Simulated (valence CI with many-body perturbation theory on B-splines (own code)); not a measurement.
## E1 line list for Lv85+

Computed by relativistic CI+MBPT: three valence electrons over a frozen Dirac-Fock core [Ar] 3d10, radial functions for each j: 11 s, 11 p, 9 d, 7 f, 5 g, 2 h, 1 i, with the one-electron correlation potential Σ1 (screened to all orders), the two-electron term Σ2, the three-electron term Σ3, Breit, model QED; selected single and double excitations, second order for the rest (own B-spline code, finite nucleus).

No measured spectrum was set against this ion. As an estimate, large intervals hold to a few tenths of a per cent, small ones and those within an open d or f shell to about a per cent. The start configuration was taken from a lighter ion of the sequence.

Lines 101 to 150 of 260 in falling wavelength, among levels below 3359.0 eV, chosen from the strongest by gf and those to the six lowest levels. Wavelengths and rates use the calculated energies. Electric multipoles are in the length gauge, E1 and E2 with the static RPA response of the core. Weak lines are less certain than strong ones. Lines between different terms over intervals too small for the method are left out, as are lines whose strength nearly cancels. The highest levels of a list are the least certain.

Levels are named by their leading jj configuration (3d3/2^4 stands for four electrons in 3d with j = 3/2), which in mixed levels can hold well under half, so a name can repeat and another be missing. Letters in brackets count levels of one name in rising energy.

```
λ vac (nm)                          Upper                       Lower   A (s⁻¹)  S (a.u.)
     2.321     (4s 4p3/2 4d5/2) J=3/2 [a]          (4s 4p3/2^2) J=5/2  4.28e+11  1.06e-02
     2.316          (4p1/2^2 4f5/2) J=5/2       (4p1/2^2 4d3/2) J=3/2  1.92e+12  7.08e-02
     2.312         (4s 4p1/2 4f5/2) J=7/2      (4s 4p1/2 4d3/2) J=5/2  1.78e+12  8.70e-02
     2.311     (4s 4p1/2 4d5/2) J=5/2 [b]      (4s 4p1/2 4p3/2) J=5/2  4.83e+11  1.77e-02
     2.304     (4s 4p1/2 4f5/2) J=5/2 [a]  (4s 4p1/2 4d3/2) J=3/2 [a]  1.85e+12  6.70e-02
     2.300         (4s 4p1/2 4d5/2) J=3/2      (4s 4p1/2 4p3/2) J=5/2  5.32e+10  1.28e-03
     2.276     (4s 4p3/2 4d5/2) J=7/2 [b]          (4s 4p3/2^2) J=5/2  2.16e+12  1.00e-01
     2.274     (4s 4p1/2 4f5/2) J=5/2 [b]      (4s 4p1/2 4d3/2) J=5/2  3.51e+11  1.22e-02
     2.239     (4s 4p1/2 4d5/2) J=5/2 [b]  (4s 4p1/2 4p3/2) J=3/2 [a]  1.52e+10  5.07e-04
     2.229         (4s 4p1/2 4d5/2) J=3/2  (4s 4p1/2 4p3/2) J=3/2 [a]  2.03e+11  4.44e-03
     2.000             (4s^2 4f5/2) J=5/2  (4s 4p1/2 4p3/2) J=3/2 [b]  7.75e+10  1.84e-03
     1.938             (4s^2 4f5/2) J=5/2      (4s 4p1/2 4p3/2) J=5/2  3.01e+08  6.48e-06
     1.887             (4s^2 4f5/2) J=5/2  (4s 4p1/2 4p3/2) J=3/2 [a]  2.92e+09  5.82e-05
     1.753             (4s^2 4f7/2) J=7/2      (4s 4p1/2 4p3/2) J=5/2  3.81e+09  8.11e-05
     1.651          (4p1/2^2 4d3/2) J=3/2          (4s^2 4p3/2) J=3/2  9.67e+07  8.60e-07
     1.279          (4p1/2^2 4d5/2) J=5/2          (4s^2 4p3/2) J=3/2  1.34e+07  8.28e-08
     1.271             (4s^2 4p3/2) J=3/2          (4s 4p1/2^2) J=1/2  1.20e+10  4.85e-05
     1.194     (4s 4p1/2 4f5/2) J=5/2 [a]          (4s^2 4p3/2) J=3/2  1.79e+08  9.03e-07
     1.172          (4p1/2^2 4f5/2) J=5/2  (4s 4p1/2 4p3/2) J=3/2 [b]  3.13e+09  1.49e-05
     1.167     (4s 4p1/2 4f5/2) J=5/2 [b]          (4s^2 4p3/2) J=3/2  1.52e+09  7.14e-06
     1.166         (4s 4p1/2 4f5/2) J=3/2          (4s^2 4p3/2) J=3/2  1.60e+10  5.02e-05
     1.150          (4p1/2^2 4f5/2) J=5/2      (4s 4p1/2 4p3/2) J=5/2  7.64e+09  3.45e-05
     1.132          (4p1/2^2 4f5/2) J=5/2  (4s 4p1/2 4p3/2) J=3/2 [a]  8.03e+07  3.45e-07
     1.095         (4s 4p1/2 4f7/2) J=5/2          (4s^2 4p3/2) J=3/2  2.31e+09  8.99e-06
     1.078          (4p1/2^2 4f7/2) J=7/2      (4s 4p1/2 4p3/2) J=5/2  9.51e+08  4.71e-06
    0.8941     (4s 4p1/2 4p3/2) J=3/2 [a]          (4s^2 4p1/2) J=1/2  7.49e+11  1.06e-03
    0.8939     (4s 4p3/2 4d3/2) J=3/2 [a]          (4s^2 4d3/2) J=3/2  1.64e+12  2.31e-03
    0.8930     (4s 4p3/2 4d3/2) J=5/2 [a]          (4s^2 4d3/2) J=3/2  9.24e+11  1.95e-03
    0.8926      (4p1/2 4p3/2 4d5/2) J=7/2  (4s 4p1/2 4d5/2) J=5/2 [b]  2.59e+12  7.27e-03
    0.8916     (4s 4p3/2 4d5/2) J=5/2 [a]          (4s^2 4d5/2) J=5/2  8.53e+12  1.79e-02
    0.8884             (4s 4p3/2^2) J=5/2          (4s^2 4p3/2) J=3/2  1.33e+13  2.76e-02
    0.8864      (4p1/2 4p3/2 4d5/2) J=3/2      (4s 4p1/2 4d5/2) J=3/2  2.08e+13  2.86e-02
    0.8860     (4s 4p3/2 4d5/2) J=7/2 [a]          (4s^2 4d5/2) J=5/2  4.79e+12  1.32e-02
    0.8860      (4p1/2 4p3/2 4d5/2) J=7/2      (4s 4p1/2 4d5/2) J=7/2  2.21e+12  6.08e-03
    0.8848      (4p1/2 4p3/2 4d5/2) J=3/2  (4s 4p1/2 4d5/2) J=5/2 [b]  1.53e+12  2.09e-03
    0.8847          (4p1/2 4p3/2^2) J=3/2      (4s 4p1/2 4p3/2) J=1/2  2.78e+13  3.80e-02
    0.8841     (4s 4p3/2 4d5/2) J=3/2 [a]          (4s^2 4d5/2) J=5/2  5.64e+12  7.70e-03
    0.8833      (4p1/2 4p3/2 4d5/2) J=5/2  (4s 4p1/2 4d5/2) J=5/2 [b]  2.05e+13  4.18e-02
    0.8827          (4p1/2 4p3/2^2) J=3/2  (4s 4p1/2 4p3/2) J=3/2 [b]  3.85e+12  5.23e-03
    0.8825      (4p1/2 4p3/2 4d5/2) J=9/2      (4s 4p1/2 4d5/2) J=7/2  2.46e+13  8.34e-02
    0.8810          (4p1/2 4p3/2^2) J=5/2  (4s 4p1/2 4p3/2) J=3/2 [b]  2.77e+13  5.60e-02
    0.8805  (4p1/2 4p3/2 4d3/2) J=5/2 [a]      (4s 4p1/2 4d3/2) J=5/2  1.28e+13  2.59e-02
    0.8776  (4p1/2 4p3/2 4d3/2) J=3/2 [a]      (4s 4p1/2 4d3/2) J=5/2  8.10e+12  1.08e-02
    0.8774     (4s 4p3/2 4d5/2) J=7/2 [b]          (4s^2 4d5/2) J=5/2  4.69e+13  1.25e-01
    0.8770      (4p1/2 4p3/2 4d5/2) J=7/2  (4s 4p1/2 4d5/2) J=5/2 [a]  3.23e+13  8.61e-02
    0.8768      (4p1/2 4p3/2 4d5/2) J=5/2      (4s 4p1/2 4d5/2) J=7/2  7.03e+12  1.40e-02
    0.8760  (4p1/2 4p3/2 4d3/2) J=3/2 [b]  (4s 4p1/2 4d3/2) J=3/2 [b]  9.37e+12  1.24e-02
    0.8751  (4p1/2 4p3/2 4d3/2) J=5/2 [b]  (4s 4p1/2 4d3/2) J=3/2 [b]  3.78e+13  7.50e-02
    0.8743     (4s 4p3/2 4d3/2) J=3/2 [b]          (4s^2 4d3/2) J=3/2  3.72e+13  4.91e-02
    0.8739  (4p1/2 4p3/2 4d3/2) J=1/2 [b]  (4s 4p1/2 4d3/2) J=3/2 [b]  3.50e+12  2.30e-03
```

The calculation behind this took 2 min on one thread of Arm Neoverse V1. The host was shared with other jobs, which can slow a run.
